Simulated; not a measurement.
Isoelectronic series with 43 electrons, each ion in its NIST ground configuration. Calculated with a radial shooting solver on a logarithmic mesh with Libxc functionals: scalar-relativistic Kohn-Sham, r2SCAN, spin-polarised, spherical densities, finite nucleus; open shells are filled with parallel spins first (spin-orbit coupling, left out, can overturn this in heavy ions); meta-GGA in the generalised Kohn-Sham scheme; Fermi nuclear charge, rms radius of each element as measured or else 0.836 A^(1/3) + 0.57 fm. Total energies (hartree) and mean radii <r> (bohr) (* marks an orbital that is empty in some or all of the ions):

\begin{tabular}{lrrrrr}
ion & configuration & E (hartree) & 5s up* & 4d down & 4d up \\ \hline
Lu28+ & [Kr] 4d7 & -14185.4806 & 0.8037 & 0.4697 & 0.4690 \\
Hf29+ & [Kr] 4d7 & -14662.9169 & 0.7839 & 0.4588 & 0.4581 \\
Ta30+ & [Kr] 4d7 & -15149.5889 & 0.7650 & 0.4483 & 0.4477 \\
W31+ & [Kr] 4d7 & -15645.5953 & 0.7469 & 0.4384 & 0.4378 \\
Re32+ & [Kr] 4d7 & -16151.0478 & 0.7296 & 0.4289 & 0.4283 \\
Os33+ & [Kr] 4d7 & -16666.0000 & 0.7131 & 0.4198 & 0.4192 \\
Ir34+ & [Kr] 4d7 & -17190.6383 & 0.6972 & 0.4110 & 0.4105 \\
Pt35+ & [Kr] 4d7 & -17724.9853 & 0.6820 & 0.4027 & 0.4022 \\
Au36+ & [Kr] 4d7 & -18269.1992 & 0.6674 & 0.3946 & 0.3942 \\
Hg37+ & [Kr] 4d7 & -18823.3548 & 0.6533 & 0.3869 & 0.3865 \\
Tl38+ & [Kr] 4d7 & -19387.6150 & 0.6398 & 0.3795 & 0.3791 \\
Pb39+ & [Kr] 4d7 & -19962.0574 & 0.6267 & 0.3724 & 0.3720 \\
Bi40+ & [Kr] 4d7 & -20546.8381 & 0.6142 & 0.3655 & 0.3651 \\
Po41+ & [Kr] 4d7 & -21142.0359 & 0.6020 & 0.3589 & 0.3585 \\
\end{tabular}

Time and hardware: 14 timed runs behind this took 0.17 to 0.18 s of wall time each (median 0.17 s), on one thread (processor not recorded).
